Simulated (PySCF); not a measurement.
Cl₃SW (SMILES [S]=[W]([Cl])([Cl])[Cl]), doublet, at a GFN2-xTB geometry (such geometries of metal compounds can be far from the true shape) (the multiplicity is a formal guess) (core potentials on W).

PySCF was given this input:
```python
from pyscf import gto, scf, dft

mol = gto.Mole()
mol.atom = '''
    W     0.120702    0.003242    0.055593
    S     1.589029   -0.872909   -1.276423
    Cl    0.642419    0.789468    1.989699
    Cl   -1.064142    1.470051   -1.181276
    Cl   -1.599243   -1.452069    0.150926
'''
mol.basis = 'def2-svp'
mol.ecp = {'W': 'def2-svp'}
mol.charge = 0
mol.spin = 1
mol.verbose = 3
mol.build()

mf = dft.UKS(mol)
mf.xc = 'lda,vwn'
mf.kernel()
mf.analyze()
```

Q: What is the computed nuclear repulsion energy (SVWN5/def2-SVP (PySCF))?

A: 474.6729 Eh

Q: Give the HOMO energy at the level SVWN5/def2-SVP.

A: -4.80 eV

Q: Estimate the dipole moment that SVWN5/def2-SVP returns for this input.

A: 1.47 D

Q: Estimate the <S^2> that SVWN5/def2-SVP returns for this input.

A: 0.754

Q: Give the total energy at the level SVWN5/def2-SVP.

A: -1839.6136 Eh

Q: Estimate the number of basis functions that SVWN5/def2-SVP returns for this input.

A: 104

These values belong to the state on which the SCF converged, which isn't shown to be the lowest.
